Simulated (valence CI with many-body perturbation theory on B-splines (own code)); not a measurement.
# Sensitivity of CI+MBPT for La¹⁸⁺

Computed by relativistic CI+MBPT: three valence electrons over a frozen Dirac-Fock core [Kr], a basis of 6 s, 6 p, 5 d, 5 f, 1 g functions for each j, with the one-electron correlation potential Σ1 (screened to all orders), the two-electron term Σ2, the three-electron term Σ3, Breit, model QED; selected single and double excitations, second order for the rest, scaled by the run's own slope (own B-spline code, finite nucleus).

No measured levels were compared; by estimate terms of the open shell hold to 2 to 4 % of their energy, and close levels can change places. Only levels of the ground parity were solved; by the run's estimate the other parity begins above the list, which can be wrong where configurations are misplaced.

The reference run has the lowest level 4d3 4F_3/2 and an ionisation energy of 499.057 eV. Its largest variational space holds 2718 state functions.

Names give the largest LS component (configuration and term), which can be under half, so a name can repeat, a term be missing and a line seem to break the LS rules; names also repeat where a configuration has a term twice. Letters in brackets count levels of one name in rising energy.

Changed runs:
A. core polarisation of operators on → off
B. size limit of the variational space 10000 → 1500; scale of Σ2 1 → 0.8
C. logarithmic knot step 0.27 → 0.33; three-electron term on → off
D. cutoff of virtual states (hartree) 6498 → 73.5 (bad on purpose)

Excitation energies of the reference run in cm⁻¹, and shifts in cm⁻¹:

```
                 Level  Reference  A       B       C       D
            4d3 4F_5/2      18181  0     -21    -121     -40
            4d3 4F_7/2      30994  0     +53     -31     -53
            4d3 4P_3/2      36138  0    +104     -24     -36
            4d3 4F_9/2      37836  0    +235    +155     -43
            4d3 4P_1/2      42081  0    +162     -31     -43
            4d3 2G_7/2      58976  0    +241    +395     -74
            4d3 2H_9/2      61578  0    +352     +73     -72
            4d3 4P_5/2      62469  0    +109    +220     -79
        4d3 2D_3/2 [a]      71828  0     -20    +420    -101
            4d3 2P_1/2      76199  0     +22    -240    -103
           4d3 2H_11/2      80390  0    +671    +241     -68
        4d3 2D_5/2 [a]      87382  0    +191   +1005    -108
Ionisation energy (eV)    499.057  0  -0.280  -0.012  -0.273
```

No effect on these energies: A.

Time and hardware: 5 timed runs behind this needed 26 to 36 s of wall time each (median 33 s), on one thread of Arm Neoverse V2. The hosts were shared with other jobs.
